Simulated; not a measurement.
All-electron atom: Ge4+ in [Ar] 3d10.

Calculated with a radial shooting solver on a logarithmic mesh with Libxc functionals: scalar-relativistic Kohn-Sham, r2SCAN, spin-polarised, spherical densities, finite nucleus; meta-GGA in the generalised Kohn-Sham scheme; Fermi nuclear charge, rms radius 4.0742 fm.

Energy parts (hartree):
total: -2095.36970
kinetic: 2133.47735
electron-nucleus: -4999.36052
Hartree: 849.20492
exchange-correlation: -78.69144

Orbitals (lengths in bohr, moments of r in powers of bohr; r(max) is where P^2 peaks):
orbital,occ.,eigenvalue (hartree),r(max),<r^4>
1s,2,-405.7952,0.03073,0.00002281
2s,2,-52.66424,0.1759,0.004680
2p,6,-46.17734,0.1412,0.003445
3s,2,-8.18123,0.5419,0.3208
3p,6,-6.17136,0.5433,0.4101
3d,10,-2.88927,0.5055,0.9175

The highest occupied level is 3d at -78.621 eV. Summed over all electrons, <r^2> = 10.59 bohr^2, which gives a Langevin (diamagnetic) susceptibility term of -8.39 x 10^-6 cm^3/mol. The density falls to 0.001 e/bohr^3 at r = 2.33 bohr. For comparison, the ionisation energy in NIST's Atomic Spectra Database is 90.50 eV (measured). In exact Kohn-Sham theory the highest level is minus the ionisation energy, but local and semilocal functionals leave it too shallow, through self-interaction and a potential that decays too fast; potentials with the right tail come closer.

Cost: the run behind this took 0.13 s of wall time on one thread (processor not recorded).
